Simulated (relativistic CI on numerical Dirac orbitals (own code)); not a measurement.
Computed by Dirac-Coulomb-Breit CI, KLI orbitals optimised for each configuration, model QED (radiative potential, 1s self-energy scaled to tabulated hydrogen-like ionisation energies), unscaled Slater integrals (own radial code, finite nucleus).

Configuration list (outside the closed core [Ne]): 3s²3p⁶3d⁶, 3s²3p⁵3d⁷, 3s²3p⁴3d⁸, 3s3p⁶3d⁷, 3p⁶3d⁸, 3s3p⁵3d⁸, 3s²3p⁶3d⁵4s, 3s²3p⁶3d⁵4p, 3s²3p⁴3d⁷4s, 3s²3p⁶3d⁵4d, 3s²3p⁵3d⁶4s, 3s²3p⁶3d⁵4f, 3s²3p⁴3d⁷4p, 3s²3p⁶3d⁴4s², 3s²3p⁴3d⁷4d, 3s²3p⁵3d⁶4p, 3s3p⁵3d⁷4s, 3s²3p⁶3d⁴4s4p, 3s²3p⁶3d⁵5s, 3s²3p⁵3d⁵4s², 3s3p⁶3d⁶4s, 3s²3p⁶3d⁵5p, 3s²3p⁶3d⁵5f, 3p⁶3d⁷4s, 3s3p⁶3d⁶4p, 3p⁶3d⁷4p, 3s3p⁶3d⁵4s², 3s²3p⁶3d⁵6s, 3p⁶3d⁶4s². Levels of other configurations are missing.

At this charge energies of transitions that change n are usually good to better than 1 %, and those within a shell (Δn = 0) to a few per cent.

Outline of the computed level scheme of Sg LXXXIII. Lowest level of each configuration: 3s²3p⁶3d⁶ ³F4 at 0.00 eV; 3s²3p⁵3d⁷ ⁵G°6 at 897.57 eV.

Some strong electric-dipole decays among the lowest 45 levels: 3s²3p⁵3d⁷ ³D°3 → 3s²3p⁶3d⁶ ³F4 (9.7e+12 s⁻¹); 3s²3p⁵3d⁷ ³F°4 → 3s²3p⁶3d⁶ ³F4 (7.9e+12 s⁻¹); 3s²3p⁵3d⁷ ³P°1 → 3s²3p⁶3d⁶ ³P2 (6.6e+12 s⁻¹); 3s²3p⁵3d⁷ ³P°2 → 3s²3p⁶3d⁶ ³P2 (4.2e+12 s⁻¹); 3s²3p⁵3d⁷ ³P°1 → 3s²3p⁶3d⁶ ³P0 (4.2e+12 s⁻¹); 3s²3p⁵3d⁷ ¹P°1 → 3s²3p⁶3d⁶ ³P2 (3.5e+12 s⁻¹); 3s²3p⁵3d⁷ ³D°3 → 3s²3p⁶3d⁶ ³P2 (2.5e+12 s⁻¹); 3s²3p⁵3d⁷ ³G°5 → 3s²3p⁶3d⁶ ³F4 (1.4e+12 s⁻¹).

LS names give the leading component of a level, which can be under half, so a name can repeat, a term be missing and a line seem to break the LS rules.

Time and hardware: the calculation behind this took 23 s on one thread (processor not recorded).
